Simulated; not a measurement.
Calculated with an electronic-structure code (gas phase, PBE0-D4/def2-TZVP geometries, no zero-point term in ΔE). CCSD(T)/CBS adds triple-zeta CCSD(T) − MP2 to the extrapolated MP2 energy (def2 sets, frozen cores). This one scheme is used for every species. Triplets are unrestricted, without spin–orbit coupling. Each species was taken in one conformer, which may not be the lowest.

`CN[Si](F)(Cl)OC` → `[CH2]` (triplet) + `CN[Si](O)(F)Cl`  (formal loss of a carbene)

`CN[Si](F)(Cl)OC`:

Z-matrix (Å, degrees):
```
C
N 1 1.450
H 1 1.092 2 109.6
H 1 1.093 2 110.8 3 -118.3
H 1 1.096 2 112.9 3 119.8
Si 2 1.687 1 123.9 3 -28.0
H 2 1.008 1 114.2 3 176.0
Cl 6 2.037 2 115.3 1 -62.0
F 6 1.588 2 105.6 1 179.9
O 6 1.616 2 112.2 1 57.3
C 10 1.415 6 124.4 2 53.0
H 11 1.091 10 108.0 6 -156.4
H 11 1.094 10 111.6 6 -36.6
H 11 1.093 10 110.4 6 84.7
```

`[CH2]` (triplet):

Z-matrix (Å, degrees):
```
C
H 1 1.079
H 1 1.079 2 134.9
```

`CN[Si](O)(F)Cl`:

Z-matrix (Å, degrees):
```
C
N 1 1.451
H 1 1.095 2 112.9
H 1 1.093 2 110.8 3 121.9
H 1 1.092 2 109.6 3 -119.8
Si 2 1.687 1 124.0 3 90.8
H 2 1.008 1 114.0 3 -63.4
F 6 1.587 2 105.6 1 -179.5
O 6 1.623 2 112.4 1 57.8
Cl 6 2.037 2 115.4 1 -61.4
H 9 0.959 6 116.3 2 49.2
```

```csv
species,CCSD(T)/CBS(def2) energy (Eh)
`CN[Si](F)(Cl)OC`,-1059.04067
`[CH2]` (triplet),-39.09499
`CN[Si](O)(F)Cl`,-1019.80093
```

Question: Work out ΔE.

Answer: ΔE = (-39.09499) + (-1019.80093) − (-1059.04067) = 0.14475 Eh = +3.94 eV.

Largest T1 diagnostic among the species: 0.011.

In def2-TZVPP, CCSD(T) changes the Hartree–Fock value by +1.32 eV (the triples alone add +0.11 eV) and MP2 changes it by +1.40 eV. From PBE to PBE0 (25 % exact exchange), in def2-TZVPP and without D4, ΔE moves by −0.09 eV.

Wall times of runs on species here (3 to 14 atoms): PBE0-D4/def2-TZVP vibrational analysis, 1.9 s on 2 threads; PBE0-D4/def2-TZVP relaxation (3 runs), 2.4 to 47 s each on 2 to 4 threads, plus one NVIDIA H100 GPU for one of the runs. They ran on AMD EPYC 7R13 or Arm Neoverse V2. The hosts and some GPUs were shared, and the program was a development build.
